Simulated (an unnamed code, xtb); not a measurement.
One start, two levels: CI3, start shape: T-shaped.

```xyz
4

C      0.0274    -0.3813     0.3500
I      0.6680     0.9768     1.7795
I     -0.6133    -1.7394    -1.0795
I     -0.0821     1.1439    -1.0500
```
Charge 0, spin multiplicity 2.

With GFN2-xTB (xtb) the first stationary point (minimum) lies 70.8 kcal/mol below the start; the intended bonds are there, in a shape that is pyramidal, angles summing to 349°; point group C3v.

Question: What does PBE-D3(BJ)/def2-TZVP with def2 ECPs, unrestricted as run in the unnamed code give from the same start?

Answer: The same connectivity: the first stationary point (first-order saddle, 170i cm⁻¹; D3h, trigonal planar) lies 69.0 kcal/mol below the start; after following the imaginary mode down by a further 0.67 kcal/mol, the intended bonds are there, in a shape that is pyramidal, angles summing to 353°; point group C3v.
Bond lengths (Å): C1–I2 2.089, C1–I3 2.089, C1–I4 2.089; angles (°): I2–C1–I3 117.8, I2–C1–I4 117.7, I3–C1–I4 117.7. Spin–orbit coupling is left out, which matters for heavy atoms.
GFN2-xTB: The run left the plane of its flat start without a push: numerical noise or an electronic solution of lower symmetry broke it.
GFN2-xTB: This xTB method has no spin polarisation; the multiplicity only sets the occupations.
PBE-D3(BJ): <S²> = 0.75. Bonds are judged by distance (1.2 times the sum of covalent radii, 1.32 for bridging hydrogen, 1.5 where pieces are held stiffly; atoms across a flat four-ring of two O, N, S or halogen bridges, and doubly bridged s-block atoms, are not joined).
